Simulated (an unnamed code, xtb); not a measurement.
Redistribution: BH2Cl + C3H9BO → BH2(OH) + C3H8BCl

Species: BH2Cl `BCl`, singlet; C3H9BO `CC(C)BO`, singlet; BH2(OH), singlet; C3H8BCl `CC(C)BCl`, singlet. The partners trade Cl for OH; both sit on B, so the bond types are kept.

Shapes, held fixed at every level: PBE0-D4/def2-TZVP. Flexible molecules stand in one conformer, not always the lowest. Programs: unnamed code, xtb 6.7.1. The zero-point and thermal change to 298 K, harmonic and unscaled (PBE0-D4/def2-TZVP), is +0.2 kJ/mol.

| level | kind | ΔH(298 K) (kJ/mol) | less CCSD(T)/CBS estimate | core time (sum over the molecules) |
| --- | --- | --- | --- | --- |
| GFN1-xTB | semi-empirical | -6.5 | +1.9 | – |
| PBE-D4/def2-TZVPP | GGA | -9.0 | -0.6 | 29 s |
| BHLYP-D4/def2-TZVPP | global hybrid | -8.8 | -0.4 | 33 s |
| PBE0-D4/def2-TZVPP | global hybrid | -9.0 | -0.6 | 31 s |
| wB97X-V/def2-TZVPP | range-separated hybrid | -8.5 | -0.1 | 84 s |
| MP2/def2-TZVPP | perturbation theory | -9.5 | -1.1 | – |
| CCSD(T)/def2-SVP | coupled cluster or CI | -8.0 | +0.4 | 69 s |
| CCSD/def2-SVP | coupled cluster or CI | -7.8 | +0.6 | – |
| CCSD(T)/CBS estimate | coupled cluster or CI | -8.4 | 0.0 | 43 min |

The highest level, CCSD(T)/CBS estimate, gives ΔH(298 K) = -8.4 kJ/mol; the levels span -9.5 to -6.5. The column of differences is taken from that level and isn't an error. No measured value is set beside it here. The CBS estimate extrapolates MP2 from def2-TZVPP and def2-QZVPP and adds CCSD(T) − MP2 in the triple-zeta set, cores frozen. Core time is wall time times threads, on shared x86 and Arm servers, and rough.

Timing: 43 of the runs behind this, on 1 to 4 threads of various Arm Neoverse and Intel Xeon processors (where recorded). Of these: PBE0-D4/def2-TZVP vibrational analysis in the unnamed code (4 runs, 4 to 14 atoms), 3.1 s to 3.2 min each on 2 to 4 threads. The times give a sense of scale. Some hosts were shared with other jobs. The unnamed code was a development build.
